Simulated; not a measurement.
Species: V0.5+. Configuration: [Ar] 4s2 3d(up 2, down 0.5) (fractional occupations, a model configuration). Method: scalar-relativistic Kohn-Sham, BLYP, spin-polarised, spherical densities, finite nucleus; Fermi nuclear charge, rms radius 3.6002 fm; computed with a radial shooting solver on a logarithmic mesh with Libxc functionals.

X-ray form factor f0, the Fourier transform of the density (f0(0) = 22.5):

sin(theta)/lambda (1/angstrom)  f0 (electrons)
0.05                                    21.849
0.1                                     20.291
0.15                                    18.504
0.2                                     16.834
0.25                                    15.324
0.3                                     13.944
0.4                                     11.548
0.5                                      9.708
0.6                                      8.410
0.8                                      6.893
1                                        5.961
1.25                                     4.928
1.5                                      3.956
2                                        2.511

The calculation behind this took 0.24 s on one thread (processor not recorded).
